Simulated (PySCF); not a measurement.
## Spinor energies of Es⁶⁷⁺ (einsteinium, charge +67)

Start: [Ar] 3d10 4s2 4p2; 4p1/2 filled at m_j = -1/2, +1/2. Calculated with PySCF 2.14 in an even-tempered Gaussian basis (15 s from 13 bohr⁻², ratio 2.8; 14 p from 17 bohr⁻², ratio 2.8; 8 d from 30 bohr⁻², ratio 2.8; 4 f from 69 bohr⁻², ratio 3): generalised Hartree-Fock with the X2C-1e Hamiltonian and a Gaussian nucleus; one run each with spin-orbit coupling (SO) switched off, then screened by Boettger's factors.

| spinor shell | electrons | ε, spin-free (eV) | ε, screened SO (eV) | weight of nominal j (screened SO) | rms radius, screened SO (bohr) |
| --- | --- | --- | --- | --- | --- |
| 1s1/2 | 2 | -143740.8 | -143597.5 | 1.000 | 0.0136 |
| 2s1/2 | 2 | -31331.3 | -31279.8 | 1.000 | 0.0551 |
| 2p1/2 | 2 | -26219.9 | -30384.7 | 1.000 | 0.0458 |
| 2p3/2 | 4 | -26219.9 | -24813.5 | 1.000 | 0.0563 |
| 3s1/2 | 2 | -11163.5 | -11141.8 | 1.000 | 0.140 |
| 3p1/2 | 2 | -9733.0 | -10752.6 | 1.000 | 0.132 |
| 3d3/2 | 4 | -8641.6 | -8792.8 | 1.000 | 0.129 |
| 3d5/2 | 6 | -8641.6 | -8520.3 | 1.000 | 0.134 |
| 4s1/2 | 2 | -5397.8 | -5390.6 | 1.000 | 0.290 |
| 4p1/2 | 2 | -4910.9 | -5242.6 | 1.000 | 0.279 |

Where does 3p3/2 lie, and what is the 3p spin-orbit splitting (screened SO)?

At -9368.1 eV, 1384.6 eV above 3p1/2.

| quantity | spin-free | screened SO |
| --- | --- | --- |
| E (hartree) | -29740.21346 | -29901.10301 |
| M_J | 0 | 0 |
| ⟨J²⟩ | 2.000 | 0.000 |
| ⟨L²⟩ | 2.000 | 1.482 |
| ⟨S²⟩ | 2.000 | 1.482 |

Breit and QED terms are absent; they matter most for the inner s and p1/2 levels.

Densities and radii are taken from the X2C orbitals without a picture-change correction, which distorts them close to the nucleus.

Without spin-orbit coupling the j labels of p, d and f shells carry no meaning; the spin-free column gives the mean over the occupied spinors of each nl shell.

Of two timed runs behind this, the shorter took 9.3 s of wall time and the longer 17 s, on one thread of Arm Neoverse V1. The hosts were shared, so the times are rough. Work shared with other runs, such as the integrals, isn't counted.
